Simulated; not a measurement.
Program: an electronic-structure code. Geometries: PBE0-D4/def2-TZVP. ΔE: electronic, gas phase. CCSD(T)/CBS adds triple-zeta CCSD(T) − MP2 to the extrapolated MP2 energy (def2 sets, frozen cores). This one scheme is used for every species. Functionals use def2-TZVPP. B3LYP here is the variant with VWN-RPA as its local correlation; programs differ in this. Each species was taken in one conformer, which may not be the lowest.

Reaction (cleavage of the Si–Si bond): `N[Si](N)([SiH3])Cl` + `[CH3][AlH][SH]` → `[CH3][AlH][S][SiH3]` + `N[SiH](N)Cl`

```
             level  ΔE (kcal/mol)  difference from CCSD(T)/CBS
            PBE-D4          -12.5                          3.7
         r2SCAN-D4          -15.2                          1.0
           PBE0-D4          -14.1                          2.1
          B3LYP-D4          -14.7                          1.5
            B2PLYP          -16.0                          0.2
            r2SCAN          -15.2                          1.0
              PBE0          -14.1                          2.1
     HF/def2-TZVPP          -18.4                         -2.2
    MP2/def2-TZVPP          -18.1                         -1.9
SCS-MP2/def2-TZVPP          -17.8                         -1.6
   CCSD/def2-TZVPP          -15.9                          0.3
CCSD(T)/def2-TZVPP          -15.7                          0.5
     HF/def2-QZVPP          -18.5                         -2.3
    MP2/def2-QZVPP          -18.4                         -2.2
      HF/CBS(def2)          -18.5                         -2.3
    CCSD/CBS(def2)          -16.4                         -0.2
       CCSD(T)/CBS          -16.2                            0
```

Largest T1 diagnostic among the species: 0.011.

From PBE to PBE0 (25 % exact exchange), in def2-TZVPP and without D4, ΔE moves by −1.7 kcal/mol.

CCSD(T)/CBS has its own doubt, a few kJ/mol and more with outer-core shells, so smaller differences from it don't rank the levels.

Wall times of runs on species here (8 to 12 atoms): PBE-D4/def2-TZVPP single point (4 runs), 3.2 to 3.6 s each; r2SCAN-D4/def2-TZVPP single point (4 runs), 4.2 to 7.5 s each; B3LYP-D4/def2-TZVPP single point (4 runs), 5.5 to 8 s each; MP2/def2-QZVPP single point (3 runs), 30 to 31 s each; PBE0-D4/def2-TZVP relaxation (4 runs), 34 to 57 s each; PBE0-D4/def2-TZVP vibrational analysis (3 runs), 2.4 to 3.4 min each. They ran on 2 to 4 threads of Arm Neoverse V1 or Intel Xeon Platinum 8488C (where recorded). Some hosts were shared, so the times are rough. The program was a development build.
